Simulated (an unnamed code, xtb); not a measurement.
C2H7BeS+: which of two structures lies lower

We compare X, a singlet given by its coordinates, with Y, a singlet given by its coordinates. Both are isolated ions in the gas phase, relaxed with PBE-D3(BJ)/def2-SVP.

X (Å):

```xyz
11

C     1.1564   -1.3932   -0.2311
C    -0.8931   -2.3140    1.5890
Be   -1.0198   -3.2412   -1.3196
S     0.2425   -2.9026    0.2730
H    -1.8411   -3.4359   -2.3430
H     0.4695   -0.5735   -0.5114
H     1.7859   -1.1076    0.6332
H     1.8092   -1.6793   -1.0781
H    -1.5228   -3.1763    1.8811
H    -1.5099   -1.4628    1.2465
H    -0.2537   -2.0240    2.4446
```

Close contacts (Å): C1–S4 1.84, C2–S4 1.84, Be3–S4 2.06, C1–H6 1.11, C1–H7 1.11, C1–H8 1.11, C2–H9 1.11, C2–H10 1.11, C2–H11 1.11, Be3–H5 1.33.

Y (Å):

```yaml
atoms:
  - { symbol: C, position_ang: [-0.0029, -3.1981, -0.5389] }
  - { symbol: C, position_ang: [1.0875, -2.1029, -0.4520] }
  - { symbol: Be, position_ang: [-0.5187, -2.1598, 0.6023] }
  - { symbol: S, position_ang: [-1.5667, -1.4226, 2.2319] }
  - { symbol: H, position_ang: [-0.5094, -3.2363, -1.5208] }
  - { symbol: H, position_ang: [0.3573, -4.2028, -0.2522] }
  - { symbol: H, position_ang: [2.0743, -2.4435, -0.0811] }
  - { symbol: H, position_ang: [1.2086, -1.4807, -1.3605] }
  - { symbol: H, position_ang: [0.8461, -1.2627, 0.3449] }
  - { symbol: H, position_ang: [-2.8222, -1.7728, 1.8106] }
  - { symbol: H, position_ang: [-1.7046, -0.0996, 1.9011] }
```

Close contacts (Å): C1–C2 1.55, C1–Be3 1.63, C2–Be3 1.92, Be3–S4 2.07, C1–H5 1.11, C1–H6 1.11, C2–H7 1.11, C2–H8 1.11, C2–H9 1.18, Be3–H9 1.65, S4–H10 1.37, S4–H11 1.37.

Quicker runs give these differences E(Y) − E(X): GFN2-xTB +115.3 kJ/mol; HF/STO-3G +96.9 kJ/mol (at GFN2-xTB geometries); r2SCAN-D4/def2-SVP +0.8 kJ/mol (at GFN2-xTB geometries).

Estimate E(Y) − E(X) at the level CCSD(T)/def2-TZVP.

Calculated at CCSD(T)/def2-TZVP: E(Y) − E(X) = +19.5 kJ/mol, so structure X lies lower.

How the difference moves with the method:

```csv
level,geometry,E(Y) − E(X) (kJ/mol),departure from the last row (kJ/mol),"job, with rough time for the two"
GFN2-xTB,GFN2-xTB,+115.3,+95.8,"optimisation"
HF/STO-3G,GFN2-xTB,+96.9,+77.4,"single point, 0.67 s"
r2SCAN-D4/def2-SVP,GFN2-xTB,+0.8,−18.7,"single point, 4.8 s"
PBE-D3(BJ)/def2-SVP,PBE-D3(BJ)/def2-SVP,−6.6,−26.1,"optimisation, 73 s"
HF/def2-TZVP,PBE-D3(BJ)/def2-SVP,+44.0,+24.4,part of the CCSD(T) run
MP2/def2-TZVP,PBE-D3(BJ)/def2-SVP,+20.2,+0.7,part of the CCSD(T) run
CCSD(T)/def2-TZVP,PBE-D3(BJ)/def2-SVP,+19.5,,"single point, 82 s"
```

PBE-D3(BJ)/def2-SVP puts the two in the other order. r2SCAN-D4/def2-SVP finds them nearly level. The largest departure from CCSD(T)/def2-TZVP is that of GFN2-xTB, 95.8 kJ/mol.

With harmonic frequencies from PBE-D3(BJ)/def2-SVP (ideal gas, rigid rotor, one conformer each, 298.15 K, 1 atm): the zero-point term adds −3.9 kJ/mol; ΔH is +14.9 and ΔG +15.0 kJ/mol.

The correlated steps freeze 7 core orbitals; the last core shell of Be is correlated, in a basis made for valence electrons. Mirror images aren't counted in ΔG. Run with the unnamed code, xtb 6.7.1; the last row on 2 threads of Intel(R) Xeon(R) Processor @ 2.50GHz (Skylake/Cascade Lake) on a shared host.

Wall times with 11 atoms in the input: unnamed code (10 runs), 0.32 s to 1.9 min each. They ran on 2 threads of Intel Xeon at 2.5 GHz (Skylake/Cascade Lake). Each time covers all that its run computed. The machines were shared, and the unnamed code was a development build.
